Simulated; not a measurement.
The tennessine anion Ts- inside a hard spherical wall (all orbitals vanish at R), configuration held at [Rn] 5f14 6d10 7s2 7p6 and not refilled when levels cross. Method: scalar-relativistic Kohn-Sham, r2SCAN, spin-polarised, spherical densities, finite nucleus; meta-GGA in the generalised Kohn-Sham scheme; Fermi nuclear charge, rms radius 6.13 fm (estimated from 0.836 A^(1/3) + 0.57 fm); computed with a radial shooting solver on a logarithmic mesh with Libxc functionals. Eigenvalues in eV for spin up, with the zero of energy where the potential of the charges vanishes at infinity; a dash marks a level that is unbound or too diffuse for the functional's potential to be trusted. A positive occupied level is held by the wall or, in an anion where self-interaction has pushed it up, behind a barrier. The pressure on the wall is -dE/dV.

R (bohr)  E (hartree)  kinetic (hartree)    e(6p)    e(6d)    e(7s)   e(7p)  e(7d, empty)  e(6f, empty)  pressure (GPa)
12        -52895.8290          73115.645  -98.262  -25.056  -18.429  -0.162         5.547         7.238         0.00505
10        -52895.8272          73115.658  -98.137  -24.932  -18.311  -0.062         6.714         9.424          0.0447
8         -52895.8156          73115.732  -97.622  -24.424  -17.836   0.346         8.545        12.544           0.494
7         -52895.7920          73115.866  -96.913  -23.730  -17.202   0.917        10.170        14.677            1.84
6         -52895.7222          73116.223  -95.469  -22.326  -15.948   2.131        13.004        17.646            7.58
3.5       -52893.4776          73126.180  -80.129   -8.131   -3.059  19.715        45.318        39.189             678
2.5       -52882.6325          73171.261  -50.177   20.221   30.556  71.262        122.95        79.619            9830
1.5       -52754.3718          73612.262   92.853   195.98   318.62  455.83        584.71        316.47          422000

Timing: 8 timed runs behind this took 0.28 to 0.32 s of wall time each (median 0.31 s), on one thread (processor not recorded).
